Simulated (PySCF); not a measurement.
Telling isomers of C₇H₁₁ClSi apart by NMR

PySCF 2.14 calculation with GIAO PBE0/pcSseg-1 shieldings and coordinates at the GFN2-xTB level; averaged over atoms made equivalent by symmetry, fast rotation or ring inversion, single conformer, isolated molecule, relativity neglected.

Shifts are taken against calculated references (same method and geometry level): ¹H (31.72 ppm) and ¹³C (186.93 ppm) vs TMS. Where no couplings were computed, multiplicities follow the n + 1 count of equivalent neighbours, and m marks all less simple cases (inequivalent or close neighbours, rings, F or P nearby). Shifts are as computed. Against solution values, carbons near 30 ppm lie about +3 ppm off and those near 130 ppm about +5 ppm; carbons on Cl a further +6 ppm. Of 1309 compounds with measured shifts, 239 miss one by over three times the rms of a fit or turn the order of signals round; such compounds aren't used in these exercises. Carbons bonded to Cl come out too deshielded.

(1) Tabulate the signals of `C=C[SiH2][C@@](C)(Cl)C#CC`, `C=C1[SiH2]C[C@H]1C1(Cl)CC1`, `C#C[Si@@H]1CCCC[C@@H]1Cl`, `C=C1C[C@@H]1C1(Cl)C[SiH2]C1` and their relative energies.

(2) What is the quickest way to tell C=C[SiH2][C@@](C)(Cl)C#CC from C=C1[SiH2]C[C@H]1C1(Cl)CC1?

(3) What is the quickest way to tell C=C[SiH2][C@@](C)(Cl)C#CC from C#C[Si@@H]1CCCC[C@@H]1Cl?

(4) What is the quickest way to tell C#C[Si@@H]1CCCC[C@@H]1Cl from C=C1C[C@@H]1C1(Cl)C[SiH2]C1?

## Answers

(1) 
```json
{"SMILES": "C=C[SiH2][C@@](C)(Cl)C#CC", "carbon types": "3×C 1×CH 1×CH2 2×CH3", "δC": "145.4, 139.6, 93.7, 88.0, 52.1, 32.2, 5.2", "δH": "6.78 (m, 1H), 6.59 (m, 1H), 6.34 (m, 1H), 4.64 (m, 1H), 4.28 (m, 1H), 2.14 (s, 3H), 1.84 (s, 3H)", "E rel. (kcal/mol)": "30.0"}
{"SMILES": "C=C1[SiH2]C[C@H]1C1(Cl)CC1", "carbon types": "2×C 1×CH 4×CH2", "δC": "158.0, 138.8, 54.2, 52.8, 15.8, 13.1, 12.8", "δH": "5.99 (br s, 1H), 5.81 (br s, 1H), 4.92 (m, 1H), 4.88 (m, 1H), 3.49 (m, 1H), 1.81 (m, 1H), 1.67 (m, 1H), 1.02 (m, 1H), 1.01 (m, 1H), 0.89 (m, 1H), 0.80 (m, 1H)", "E rel. (kcal/mol)": "21.9"}
{"SMILES": "C#C[Si@@H]1CCCC[C@@H]1Cl", "carbon types": "1×C 2×CH 4×CH2", "δC": "105.2, 86.3, 48.8, 40.1, 32.5, 26.7, 16.3", "δH": "4.59 (m, 1H), 3.17 (m, 1H), 2.38 (m, 1H), 1.99 (m, 1H), 1.93 (m, 1H), 1.92 (d, 1H), 1.91 (m, 1H), 1.58 (m, 1H), 1.11 (m, 1H), 1.02 (m, 1H), 0.63 (m, 1H)", "E rel. (kcal/mol)": "0.0"}
{"SMILES": "C=C1C[C@@H]1C1(Cl)C[SiH2]C1", "carbon types": "2×C 1×CH 4×CH2", "δC": "140.8, 113.6, 74.5, 33.2, 31.8, 24.0, 10.3", "δH": "6.14 (m, 1H), 6.00 (m, 1H), 4.59 (m, 1H), 4.19 (m, 1H), 2.47 (m, 1H), 2.36 (m, 1H), 2.13 (m, 1H), 2.02 (m, 1H), 1.62 (m, 1H), 1.34 (m, 1H), 1.03 (m, 1H)", "E rel. (kcal/mol)": "27.3"}
```

Energies are electronic energies at PBE0/pcSseg-1 on these geometries, without zero-point or thermal terms, each for the one conformer computed, which needn't be the lowest.

(2) Both give the same number of carbon signals, but DEPT or the intensities differ. The first has an alkene CH at 139.6 ppm, the second a fully substituted alkene carbon (C) at 158.0 ppm. Their most deshielded carbons lie at 145.4 and 158.0 ppm. In the proton spectra the most deshielded non-exchanging signals are 6.78 (m, 1H) and 5.99 (br s, 1H).

(3) Both give the same number of carbon signals, but DEPT or the intensities differ. The first has a terminal =CH2 carbon at 145.4 ppm, the second an sp3 CH bonded to Cl and Si at 48.8 ppm. Their most deshielded carbons lie at 145.4 and 105.2 ppm. In the proton spectra the most deshielded non-exchanging signals are 6.78 (m, 1H) and 4.59 (m, 1H).

(4) Both give the same number of carbon signals, but DEPT or the intensities differ. The first has a terminal alkyne carbon (CH) at 105.2 ppm, the second a terminal =CH2 carbon at 113.6 ppm. Their most deshielded carbons lie at 105.2 and 140.8 ppm. In the proton spectra the most deshielded non-exchanging signals are 4.59 (m, 1H) and 6.14 (m, 1H).

Timing: 4 timed runs behind this (PBE0/pcSseg-1 NMR shielding; inputs of 20 atoms) took 88 s to 1.8 min of wall time each, on one thread of Arm Neoverse N1. The hosts were shared with other jobs, which can slow a run.
